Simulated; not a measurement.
Reactions of GaH₃OSe, SMILES `[OH][GaH][SeH]`.

Isolated molecules relaxed with PBE0-D4/def2-TZVP; ΔE leaves out vibrations. CCSD(T)/CBS adds triple-zeta CCSD(T) − MP2 to the extrapolated MP2 energy (def2 sets, frozen cores). This one scheme is used for every species. Functionals use def2-TZVPP. def2 core potentials past Kr. For Ga, Ge, In, Se, Ti outer-core shells are correlated without core-valence functions, which leaves a few kJ/mol of doubt a bond. Scalar relativity is left out up to krypton. Each species was taken in one conformer, which may not be the lowest. Close contacts that the SMILES don't draw, and that count in the energies: In···N 2.39 Å in `N[SiH2][NH][InH2]`.

| reaction | CCSD(T)/CBS(def2) (kJ/mol) |
| --- | --- |
| `[OH][GaH][SeH]` + `O[CH2][In]([F])[F]` → `[OH][Ga]([OH])[SeH]` + `[CH3][In]([F])[F]` | -179 |
| `[OH][GaH][SeH]` + `N=C[SeH]` → `N=[CH][GaH][OH]` + `[SeH][SeH]` | 103 |
| `[OH][GaH][SeH]` + `N[SiH2][NH][InH2]` → `[OH][GaH][NH][InH2]` + `N[SiH2][SeH]` | 77 |
| `[OH][GaH][SeH]` + `[CH3][Al]([OH])[SiH2]O` → `O[SiH2][GaH][OH]` + `[CH3][Al]([OH])[SeH]` | -44 |
| `[OH][GaH][SeH]` + `[NH2][AlH2]` → `[NH2][AlH][SeH]` + `[OH][GaH2]` | -14 |
| `[OH][GaH][SeH]` + `C#CC` → `C#CC[SeH]` + `[OH][GaH2]` | 167 |
| `[OH][GaH][SeH]` + `[OH][Ti]([OH])([OH])[F]` → `[OH][GaH][F]` + `[OH][Ti]([OH])([OH])[SeH]` | ? |
| `[OH][GaH][SeH]` + `F[SiH](F)F` → `[OH][GaH][Si](F)(F)F` + H₂Se | ? |
| `[OH][GaH][SeH]` + `N[CH](F)[GeH3]` → `NC(F)[SeH]` + `[OH][GaH][GeH3]` | 95 |
| `[OH][GaH][SeH]` + `CO[SiH]` → `C[O][GaH][SeH]` + `O[SiH]` | ? |

Task: Fill in the missing values. (Best estimate.)

Result: the program gave: `[OH][GaH][SeH]` + `[OH][Ti]([OH])([OH])[F]` → `[OH][GaH][F]` + `[OH][Ti]([OH])([OH])[SeH]`: +79.2 kJ/mol; `[OH][GaH][SeH]` + `F[SiH](F)F` → `[OH][GaH][Si](F)(F)F` + H₂Se: +108.7 kJ/mol; `[OH][GaH][SeH]` + `CO[SiH]` → `C[O][GaH][SeH]` + `O[SiH]`: +10.0 kJ/mol.

Largest T1 diagnostic: 0.023, for `[OH][Ti]([OH])([OH])[F]`.

Wall-clock times of runs on species here (3 to 12 atoms): PBE0-D4/def2-TZVPP single point (30 runs), 0.3 to 9 s each on 2 to 4 threads; PBE0-D4/def2-TZVP vibrational analysis (28 runs), 4.5 s to 5.5 min each on 2 to 4 threads, plus one NVIDIA H100 GPU for 3 of the runs. They ran on various AMD EPYC, Arm Neoverse and Intel Xeon processors (where recorded). Some hosts and some GPUs were shared with other jobs. The program was a development build.
